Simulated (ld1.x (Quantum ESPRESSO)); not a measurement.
**How hard is this californium PAW potential?**

```
Element                 : californium
Generator               : ld1.x (Quantum ESPRESSO) 7.5
Type                    : PAW
Functional              : revPBE
Relativity              : scalar-relativistic
Frozen core             : [Xe] 4f14 5d10
Valence charge          : 20
Reference configuration : 5f10 6s2 6p6 6d0 7s1.75 7p0.25
Partial waves           : 6s (bound): rcut 1.65, rcutus 2.10 bohr; 7s (bound): rcut 1.65, rcutus 2.10 bohr; 6p (bound): rcut 2.20, rcutus 2.30 bohr; 7p (bound): rcut 2.20, rcutus 2.30 bohr; 6d (bound, empty): rcut 3.30, rcutus 3.80 bohr; 6d channel at 4.95 Ry: rcut 3.30, rcutus 3.80 bohr; 5f (bound): rcut 1.45, rcutus 1.55 bohr; 5f channel at 0.15 Ry: rcut 1.45, rcutus 1.55 bohr
Local potential         : all-electron potential smoothed inside 1.48 bohr (lloc = -1)
Core correction         : Bessel-smoothed model core inside 1.55 bohr
Augmentation charge     : BESSEL, radius 1.10 bohr
```

The pseudo-atom Hamiltonian at the reference potential is diagonalised in spherical Bessel functions j_l(qr) that vanish at 20 bohr, with q² up to the cutoff. All-electron valence levels (Ry): 6s -4.1722, 7s -0.3087, 6p -1.8088, 7p -0.0790, 6d -0.0761, 5f -0.3325.

**Question.** How do the lowest levels (Ry) of each channel move with the cutoff, and are there ghosts?

**Answer.**

```tsv
cutoff (Ry)	s #1	s #2	s #3	p #1	p #2	d #1	f #1	f #2	Σ f·Δε (mRy)
8	-4.1449	-0.2973	-0.0186	-1.7602	-0.0716	-0.0759	0.0740	0.1936	4434.7
15	-4.1723	-0.3124	-0.0205	-1.8083	-0.0778	-0.0760	0.0740	0.1933	4075.5
25	-6.3908	-4.1721	-0.3087	-1.8088	-0.0788	-0.0760	0.0740	0.1924	4066.4
40	-15.8036	-4.1722	-0.3087	-1.8088	-0.0788	-0.0760	-0.2062	0.0742	1264.3
60	-17.3219	-4.1722	-0.3087	-1.8088	-0.0788	-0.0760	-0.3310	0.0742	15.6
90	-17.3665	-4.1722	-0.3087	-1.8088	-0.0788	-0.0760	-0.3323	0.0742	2.5
120	-17.3747	-4.1722	-0.3087	-1.8088	-0.0788	-0.0760	-0.3325	0.0742	1.0
180	-17.3767	-4.1723	-0.3087	-1.8088	-0.0788	-0.0760	-0.3326	0.0742	0.2
400	-17.3779	-4.1723	-0.3087	-1.8088	-0.0788	-0.0760	-0.3326	0.0742	0.0
```

Result: ghost state, extra bound levels that the all-electron valence spectrum of the same l lacks: s at -236.4 eV (a true bound ghost makes a file unfit for plane-wave use); 10 mRy is reached at 80 Ry and 1 mRy at 140 Ry.

Time and hardware: the run behind this took 3.5 s on one thread (processor not recorded).
